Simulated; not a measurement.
Reactions of `C[N]([GeH3])[InH2]`.

Calculated with an electronic-structure code (gas phase, PBE0-D4/def2-TZVP geometries, no zero-point term in ΔE). CCSD(T)/CBS is the MP2 limit (def2-TZVPP, def2-QZVPP) plus CCSD(T) − MP2 in def2-TZVPP, frozen cores. This one scheme is used for every species. def2 core potentials past Kr. For Ge, In outer-core shells are correlated without core-valence functions, which leaves a few kJ/mol of doubt a bond. Scalar relativity is left out up to krypton. One conformer a species, not always the lowest.

```json
{"reaction": "`C[N]([GeH3])[InH2]` + H₂O → `[OH][GeH3]` + `C[NH][InH2]`", "CCSD(T)/CBS(def2) (kcal/mol)": "?"}
{"reaction": "`C[N]([GeH3])[InH2]` + `N=C=O` → `O=C=[N][GeH3]` + `C[NH][InH2]`", "CCSD(T)/CBS(def2) (kcal/mol)": "?"}
{"reaction": "`C[N]([GeH3])[InH2]` + `[SiH3][SiH3]` → `[SiH3][SiH2][InH2]` + `C[NH][GeH3]`", "CCSD(T)/CBS(def2) (kcal/mol)": "0.5"}
{"reaction": "`C[N]([GeH3])[InH2]` + `[CH3][GeH2][F]` → `[CH3][GeH]([F])[GeH3]` + `C[NH][InH2]`", "CCSD(T)/CBS(def2) (kcal/mol)": "-3.5"}
{"reaction": "`C[N]([GeH3])[InH2]` + `[SH][GeH3]` → `[GeH3][S][GeH3]` + `C[NH][InH2]`", "CCSD(T)/CBS(def2) (kcal/mol)": "-9.1"}
{"reaction": "`C[N]([GeH3])[InH2]` + CH₃NH₂ → `C[NH][InH2]` + `C[NH][GeH3]`", "CCSD(T)/CBS(def2) (kcal/mol)": "?"}
{"reaction": "`C[N]([GeH3])[InH2]` + `C1=NCO1` → `[GeH3][CH]1N=CO1` + `C[NH][InH2]`", "CCSD(T)/CBS(def2) (kcal/mol)": "7.0"}
{"reaction": "`C[N]([GeH3])[InH2]` + `CF` → `F[CH2][InH2]` + `C[NH][GeH3]`", "CCSD(T)/CBS(def2) (kcal/mol)": "19.4"}
{"reaction": "`C[N]([GeH3])[InH2]` + `BNC=C` → `B[N]([GeH3])C=C` + `C[NH][InH2]`", "CCSD(T)/CBS(def2) (kcal/mol)": "3.0"}
{"reaction": "`C[N]([GeH3])[InH2]` + `[CH3][AlH2]` → `[AlH2][CH2][InH2]` + `C[NH][GeH3]`", "CCSD(T)/CBS(def2) (kcal/mol)": "7.8"}
```

**Question.** Fill in the missing values. (An estimate is asked.)

**Answer.** The calculation gave: `C[N]([GeH3])[InH2]` + H₂O → `[OH][GeH3]` + `C[NH][InH2]`: -0.4 kcal/mol; `C[N]([GeH3])[InH2]` + `N=C=O` → `O=C=[N][GeH3]` + `C[NH][InH2]`: -6.6 kcal/mol; `C[N]([GeH3])[InH2]` + CH₃NH₂ → `C[NH][InH2]` + `C[NH][GeH3]`: +3.6 kcal/mol.

Largest T1 diagnostic: 0.018, for `N=C=O`.

Wall-clock times of runs on species here (3 to 13 atoms): PBE0-D4/def2-TZVPP single point (22 runs), 0.2 to 9 s each on 2 to 4 threads, plus one NVIDIA H100 GPU for 2 of the runs; PBE0-D4/def2-TZVP vibrational analysis (19 runs), 0.8 s to 3 min each on 2 to 4 threads, plus one NVIDIA H100 GPU for one of the runs. They ran on various AMD EPYC, Arm Neoverse and Intel Xeon processors (where recorded). Some hosts and some GPUs were shared with other jobs. The program was a development build.
